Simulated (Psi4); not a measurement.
CCl$_{3}$, charge +1, singlet, at a GFN2-xTB geometry (a state made from the parent by changing its charge); SVWN/def2-SVP (Psi4).

Input for Psi4:
```
memory 2 GB

molecule mol {
1 1
  Cl   -1.081069   -1.259579    0.051182
  C     0.000502    0.000652    0.025198
  Cl    1.631838   -0.306943   -0.027559
  Cl   -0.550947    1.566291   -0.032517
}

set basis def2-svp
set reference rks
set guess core

energy('svwn')
print_variables()
```

Problem. Write the output that Psi4 gives for this input, abridged.

Solution. 
```
   => Loading Basis Set <=

    Name: DEF2-SVP
    Role: ORBITAL
    Keyword: BASIS

         ---------------------------------------------------------
                                   SCF
               by Justin Turney, Rob Parrish, Andy Simmonett
                          and Daniel G. A. Smith
                              RKS Reference
         ---------------------------------------------------------

  ==> Geometry <==

    Molecular point group: c1
    Full point group: C1

    Geometry (in Angstrom), charge = 1, multiplicity = 1:

       Center              X                  Y                   Z               Mass
    ------------   -----------------  -----------------  -----------------  -----------------
         CL          -1.081067285333    -1.259576828993     0.051255879309    34.968852682000
         C            0.000503714667     0.000654171007     0.025271879309    12.000000000000
         CL           1.631839714667    -0.306940828993    -0.027485120691    34.968852682000
         CL          -0.550945285333     1.566293171007    -0.032443120691    34.968852682000

  Running in c1 symmetry.

  Rotational constants: A =      0.11653  B =      0.11653  C =      0.05827 [cm^-1]
  Rotational constants: A =   3493.38844  B =   3493.38611  C =   1746.79687 [MHz]
  Nuclear repulsion =  256.997836029973143

  Charge       = 1
  Multiplicity = 1
  Electrons    = 56
  Nalpha       = 28
  Nbeta        = 28

  ==> Algorithm <==

  SCF Algorithm Type is DF.
  DIIS enabled.
  MOM disabled.
  Fractional occupation disabled.
  Guess Type is CORE.
  Energy threshold   = 1.00e-06
  Density threshold  = 1.00e-06
  Integral threshold = 1.00e-12

  ==> Primary Basis <==

  Basis Set: DEF2-SVP
    Blend: DEF2-SVP
    Number of shells: 30
    Number of basis functions: 68
    Number of Cartesian functions: 72
    Spherical Harmonics?: true
    Max angular momentum: 2

  ==> DFT Potential <==

   => LibXC <=

    Version 7.1.2
    S. Lehtola, C. Steigemann, M. J. T. Oliveira, and M. A. L. Marques,  SoftwareX 7, 1–5 (2018) (10.1016/j.softx.2017.11.002)

   => Composite Functional: SVWN <=

    Slater exchange
    Vosko, Wilk & Nusair (VWN5_RPA)
    P. A. M. Dirac,  Math. Proc. Cambridge Philos. Soc. 26, 376 (1930) (10.1017/S0305004100016108)
    F. Bloch,  Z. Phys. 57, 545 (1929) (10.1007/BF01340281)
    S. H. Vosko, L. Wilk, and M. Nusair,  Can. J. Phys. 58, 1200 (1980) (10.1139/p80-159)

    Deriv               =              1
    GGA                 =          FALSE
    Meta                =          FALSE

    Exchange Hybrid     =          FALSE
    MP2 Hybrid          =          FALSE

   => Exchange Functionals <=

    1.0000         XC_LDA_X

   => Correlation Functionals <=

    1.0000   XC_LDA_C_VWN_RPA

   => LibXC Density Thresholds  <==

    XC_LDA_C_VWN_RPA:  1.00E-15
    XC_LDA_X:  1.00E-15

   => Molecular Quadrature <=

    Radial Scheme          =       TREUTLER
    Pruning Scheme         =           NONE
    Nuclear Scheme         =       TREUTLER

    Blocking Scheme        =         OCTREE
    BS radius alpha        =              1
    Pruning alpha          =              1
    Radial Points          =             75
    Spherical Points       =            302
    Total Points           =          81654
    Total Blocks           =            690
    Max Points             =            256
    Max Functions          =             65
    Weights Tolerance      =       1.00E-15

   => Loading Basis Set <=

    Name: (DEF2-SVP AUX)
    Role: JKFIT
    Keyword: DF_BASIS_SCF

  ==> Integral Setup <==

  SCF_SUBTYPE=INCORE selected. In-core MEM_DF algorithm will be used.
  Using in-core AOs.

  ==> MemDFJK: Density-Fitted J/K Matrices <==

    J tasked:                   Yes
    K tasked:                    No
    wK tasked:                   No
    Algorithm:                 Core
    Schwarz Cutoff:           1E-12
    Mask sparsity (%):       3.3737
    Fitting Condition:        1E-10

   => Auxiliary Basis Set <=

  Basis Set: (DEF2-SVP AUX)
    Blend: DEF2-UNIVERSAL-JKFIT
    Number of shells: 139
    Number of basis functions: 459
    Number of Cartesian functions: 554
    Spherical Harmonics?: true
    Max angular momentum: 4

  Minimum eigenvalue in the overlap matrix is 1.2742897764E-02.
  Reciprocal condition number of the overlap matrix is 3.4660923504E-03.
    Using symmetric orthogonalization.

  ==> Pre-Iterations <==

  SCF Guess: Core (One-Electron) Hamiltonian.

   -------------------------------------------------------
    Irrep   Nso     Nmo     Nalpha   Nbeta   Ndocc  Nsocc
   -------------------------------------------------------
     A         68      68      28      28      28       0
   -------------------------------------------------------
    Total      68      68      28      28      28       0
   -------------------------------------------------------

  ==> Iterations <==

                           Total Energy        Delta E     RMS |[F,P]|

   @DF-RKS iter   1: -1394.21178864255489   -1.39421e+03   7.94662e-02 ADIIS/DIIS
   @DF-RKS iter   2: -1402.95352205936933   -8.74173e+00   5.53621e-02 ADIIS/DIIS
   @DF-RKS iter   3: -1408.70643239580795   -5.75291e+00   4.72064e-02 ADIIS/DIIS
   @DF-RKS iter   4: -1413.59686755587518   -4.89044e+00   1.59717e-02 ADIIS/DIIS
   @DF-RKS iter   5: -1413.93376212555859   -3.36895e-01   1.19167e-02 ADIIS/DIIS
   @DF-RKS iter   6: -1414.23701583037860   -3.03254e-01   9.80127e-04 ADIIS/DIIS
   @DF-RKS iter   7: -1414.23879045303443   -1.77462e-03   3.14644e-04 ADIIS/DIIS
   @DF-RKS iter   8: -1414.23901688491856   -2.26432e-04   5.26811e-05 DIIS
   @DF-RKS iter   9: -1414.23902280200446   -5.91709e-06   1.51302e-05 DIIS
   @DF-RKS iter  10: -1414.23902333080173   -5.28797e-07   2.69992e-06 DIIS
   @DF-RKS iter  11: -1414.23902333244200   -1.64027e-09   2.28911e-06 DIIS
   @DF-RKS iter  12: -1414.23902334946774   -1.70257e-08   4.59664e-08 DIIS
  Energy and wave function converged.

  ==> Post-Iterations <==

   Electrons on quadrature grid:
      Ntotal   =   55.9999992817 ; deviation = -7.183e-07

    Orbital Energies [Eh]
    ---------------------

    Doubly Occupied:

[...]
      28A     -0.538886

    Virtual:

[...]
      68A      1.778348

    Final Occupation by Irrep:
              A
    DOCC [    28 ]
    NA   [    28 ]
    NB   [    28 ]

  @DF-RKS Final Energy: -1414.23902334946774

   => Energetics <=

    Nuclear Repulsion Energy =            256.9978360299731435
    One-Electron Energy =               -2452.9286053044452274
    Two-Electron Energy =                 867.7826469168393260
    DFT Exchange-Correlation Energy =     -86.0909009918352410
    Empirical Dispersion Energy =           0.0000000000000000
    VV10 Nonlocal Energy =                  0.0000000000000000
    Total Energy =                      -1414.2390233494677432

Computation Completed

Properties will be evaluated at   0.000000,   0.000000,   0.000000 [a0]

Properties computed using the SCF density matrix

 Multipole Moments:

 ------------------------------------------------------------------------------------
     Multipole            Electronic (a.u.)      Nuclear  (a.u.)        Total (a.u.)
 ------------------------------------------------------------------------------------

 L = 1.  Multiply by 2.5417464519 to convert [e a0] to [Debye]
 Dipole X            :         -0.0001996            0.0001582           -0.0000414
 Dipole Y            :         -0.0002539            0.0002055           -0.0000484
 Dipole Z            :         -0.0099067            0.0079390           -0.0019677
 Magnitude           :                                                    0.0019687

 ------------------------------------------------------------------------------------

  Variable Map:
  ----------------------------------------------------------------------------
[...]
  Array Variable Map:
  ----------------------------------------------------------------------------
[...]
[...]
```
